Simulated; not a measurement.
`C=C=[C](F)[SnH3]` + `C=[CH][AlH2]` → `C=[C]([AlH2])[SnH3]` + `C=C=CF`  (formal exchange of groups at the Sn–C bond)

Computed with an electronic-structure code on PBE0-D4/def2-TZVP structures; ΔE is electronic, products minus reactants. CCSD(T)/CBS adds triple-zeta CCSD(T) − MP2 to the extrapolated MP2 energy (def2 sets, frozen cores). Functionals use def2-TZVPP. B3LYP here is the variant with VWN-RPA as its local correlation; programs differ in this. Elements past krypton have def2 core potentials. For Sn outer-core shells are correlated without core-valence functions, which leaves a few kJ/mol of doubt a bond.

| species | B3LYP energy (Eh) |
| --- | --- |
| `C=C=[C](F)[SnH3]` | -431.53210 |
| `C=[CH][AlH2]` | -321.67230 |
| `C=[C]([AlH2])[SnH3]` | -537.22164 |
| `C=C=CF` | -215.98063 |

Question: Work out ΔE.

Answer: ΔE = (-537.22164) + (-215.98063) − (-431.53210) − (-321.67230) = 0.00213 Eh = +0.06 eV. CCSD(T)/CBS gives -0.02 eV.

Largest T1 diagnostic among the species: 0.014.

In def2-TZVPP, CCSD(T) changes the Hartree–Fock value by −0.04 eV (the triples alone add −0.00 eV) and MP2 changes it by −0.06 eV.

Wall times of runs on species here (7 to 11 atoms): PBE0-D4/def2-TZVPP single point (4 runs), 1.8 to 3.2 s each on 2 to 4 threads; PBE0-D4/def2-TZVP vibrational analysis (2 runs), 62 s to 1.8 min each on 2 threads. They ran on various AMD EPYC, Arm Neoverse and Intel Xeon processors (where recorded). Some hosts were shared, and the program was a development build.
